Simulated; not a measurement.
`C#CCOC=C` + `[ZnH2]` → `C=[CH][ZnH]` + `C#CCO`  (formal exchange of groups at a C–O bond)

Isolated molecules relaxed with PBE0-D4/def2-TZVP; ΔE leaves out vibrations. CCSD(T)/CBS is the MP2 limit (def2-TZVPP, def2-QZVPP) plus CCSD(T) − MP2 in def2-TZVPP, frozen cores. This one scheme is used for every species. Functionals use def2-TZVPP. HSE06 is defined as in plane-wave codes. Scalar relativity is left out up to krypton. Each species was taken in one conformer, which may not be the lowest.

| level | ΔE (kJ/mol) | difference from CCSD(T)/CBS |
| --- | --- | --- |
| BLYP-D4 | -25.3 | 13.3 |
| B97M-V | -15.7 | 22.9 |
| PBE0-D4 | -27.6 | 11.0 |
| HSE06-D4 | -27.9 | 10.7 |
| ωB97X-V | -26.9 | 11.7 |
| BHLYP | -29.7 | 8.9 |
| CCSD(T)/def2-TZVPP | -36.1 | 2.5 |
| MP2/def2-QZVPP | -42.3 | -3.7 |
| SCS-MP2/def2-QZVPP | -40.0 | -1.4 |
| CCSD/CBS(def2) | -39.1 | -0.5 |
| CCSD(T)/CBS | -38.6 | 0 |

Largest T1 diagnostic among the species: 0.016.

In def2-TZVPP, CCSD(T) changes the Hartree–Fock value by −7.0 kJ/mol (the triples alone add +0.4 kJ/mol) and MP2 by −11.7 kJ/mol. At CCSD(T), def2-SVP lies +13.1 kJ/mol from the extrapolated value and def2-TZVPP +2.5 kJ/mol. The D4 term adds +4.5 kJ/mol with B3LYP and +2.7 kJ/mol with PBE0; it sums over pairs of atoms, weighted by their polarisabilities, and B3LYP, whose exchange is more repulsive, gets the larger term.

B3LYP here is the variant with VWN-RPA as its local correlation; programs differ in this.

Wall times of runs on species here (3 to 12 atoms): BLYP-D4/def2-TZVPP single point (4 runs), 0.7 to 2.7 s each on 2 to 4 threads; CCSD(T)/def2-SVP single point (2 runs), 1.1 to 8 s each on 4 threads; PBE0-D4/def2-TZVP relaxation (4 runs), 3.4 to 31 s each on 2 to 4 threads; CCSD(T)/def2-TZVPP single point (2 runs), 21 s to 3.6 min each on 4 threads. The processor was Arm Neoverse V1 (where recorded). Some hosts were shared with other jobs. The program was a development build.
